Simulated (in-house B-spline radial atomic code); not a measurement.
**Ionising No⁵⁺ with different functionals**

Computed with an all-electron radial atomic-structure program (B-spline basis): scalar-relativistic (spin-free X2C) Hamiltonian, Fermi nucleus of rms radius 5.89892 fm, spin-polarised at highest spin, spherical fractional occupations for the functionals, the average over the highest-spin determinants for Hartree-Fock. The ionisation energy is the difference of two self-consistent energies, [Rn] 5f11 → [Rn] 5f10, without Breit or QED terms; ε is the level of the shell that loses the electron (its least bound occupied spin orbital). There is no spin-orbit coupling in this Hamiltonian.

Hybrids are left out here: with spherical fractional occupations of an open shell their exact exchange keeps a self-interaction that integer-occupation calculations don't have.

```json
{"method": "Hartree-Fock", "rung": "Hartree-Fock", "ΔSCF (eV)": "77.33", "-ε(5f) (eV)": "80.34"}
{"method": "LDA VWN5", "rung": "LDA", "ΔSCF (eV)": "81.02", "-ε(5f) (eV)": "71.49"}
{"method": "LDA PW92", "rung": "LDA", "ΔSCF (eV)": "81.01", "-ε(5f) (eV)": "71.48"}
{"method": "LDA exchange-only", "rung": "LDA", "ΔSCF (eV)": "78.91", "-ε(5f) (eV)": "69.43"}
{"method": "PBE", "rung": "GGA", "ΔSCF (eV)": "80.67", "-ε(5f) (eV)": "71.15"}
{"method": "PBEsol", "rung": "GGA", "ΔSCF (eV)": "80.73", "-ε(5f) (eV)": "71.21"}
{"method": "BLYP", "rung": "GGA", "ΔSCF (eV)": "80.39", "-ε(5f) (eV)": "70.88"}
{"method": "RPBE", "rung": "GGA", "ΔSCF (eV)": "80.61", "-ε(5f) (eV)": "71.09"}
{"method": "PW91", "rung": "GGA", "ΔSCF (eV)": "80.76", "-ε(5f) (eV)": "71.24"}
{"method": "BP86", "rung": "GGA", "ΔSCF (eV)": "?", "-ε(5f) (eV)": "?"}
{"method": "AM05", "rung": "GGA", "ΔSCF (eV)": "80.79", "-ε(5f) (eV)": "71.26"}
{"method": "OLYP", "rung": "GGA", "ΔSCF (eV)": "81.19", "-ε(5f) (eV)": "71.64"}
{"method": "TPSS", "rung": "meta-GGA", "ΔSCF (eV)": "80.48", "-ε(5f) (eV)": "70.98"}
{"method": "SCAN", "rung": "meta-GGA", "ΔSCF (eV)": "?", "-ε(5f) (eV)": "?"}
{"method": "r2SCAN", "rung": "meta-GGA", "ΔSCF (eV)": "80.40", "-ε(5f) (eV)": "70.96"}
{"method": "M06-L", "rung": "meta-GGA", "ΔSCF (eV)": "80.31", "-ε(5f) (eV)": "70.86"}
{"method": "revTPSS", "rung": "meta-GGA", "ΔSCF (eV)": "80.53", "-ε(5f) (eV)": "71.02"}
```

(1) What does BP86 give?

(2) What does SCAN give?

(3) How do they compare with the NIST value?

Results:

(1) ΔSCF 80.78 eV, and -ε(5f) = 71.26 eV.

(2) ΔSCF 80.57 eV, and -ε(5f) = 71.12 eV.

(3) NIST lists 74 eV ± 2 (tabulated theory, ground level to ground level). Errors run from +3.33 to +7.19 eV. The correlated functionals all miss on the same side by more than they spread, so the cause is common to them (spin-orbit coupling, Breit-QED terms, multiplet and fine-structure energies, or a listed next ion that isn't the cheapest removal here) and closeness doesn't rank the functionals. Hartree-Fock also lacks correlation.

Cost: 17 timed runs behind this took 0.4 to 4.7 s of wall time each (median 0.44 s), on one thread (processor not recorded).
